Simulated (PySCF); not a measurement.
C₆H₁₃N.
SMILES: `CC[C@H](C)N1CC1`

Torsions of this conformer, `[CH3:1][CH2:2][C@H:3]([CH3:4])[N:5]1[CH2:6][CH2:7]1`: C1–C2–C3–C4 -63°, C2–C3–N5–C6 -83°.

The closed-shell ground state was solved at several levels (PySCF, density fitting, gas phase, non-relativistic). The structure is a single PBE0-D3(BJ)/def2-SVP conformer in the gas phase; no vibrational or solvent corrections.

```
            level  basis functions  total energy (Eh)  HOMO (eV)  LUMO (eV)  gap (eV)  dipole (D)
      B3LYP/pcJ-1              319          -291.1978      -6.46       1.25      7.71        1.03
wB97X-D/def2-SVPD              244          -290.8892      -8.64       2.46     11.10        1.08
    PBE0/pcSseg-1              184          -290.7851      -6.71       1.52      8.23        1.09
```

Q: What might KT3/pcSseg-1 (184 basis functions) give for the same quantities?

A: Total energy -295.8073 Eh, HOMO -5.47 eV, LUMO 0.62 eV, gap 6.09 eV, dipole 0.96 D.

Q: Over all these levels, which gives the widest orbital gap and which the narrowest?

A: wB97X-D/def2-SVPD (range-separated hybrid) has the widest, 11.10 eV, and KT3/pcSseg-1 (GGA) the narrowest, 6.09 eV. Functional and basis both differ between the two, so the spread mixes both effects.

Q: How far do the dipole and the HOMO energy spread over the levels?

A: The dipole runs from 0.96 to 1.09 D (mean 1.04 D) and the HOMO from -8.64 to -5.47 eV.

Note: wB97X-D ran without an empirical dispersion term, which enters the total energy and its gradient alone.

Wall time of the runs with 20 atoms in the input: PBE0/pcSseg-1 NMR shielding, 27 s; KT3/pcSseg-1 NMR shielding, 38 s; TDDFT wB97X-D/def2-SVPD, 57 s; B3LYP/pcJ-1 indirect spin-spin coupling, 2.1 min. They ran on one thread (processor not recorded). The times give a sense of scale, and aren't a controlled comparison.
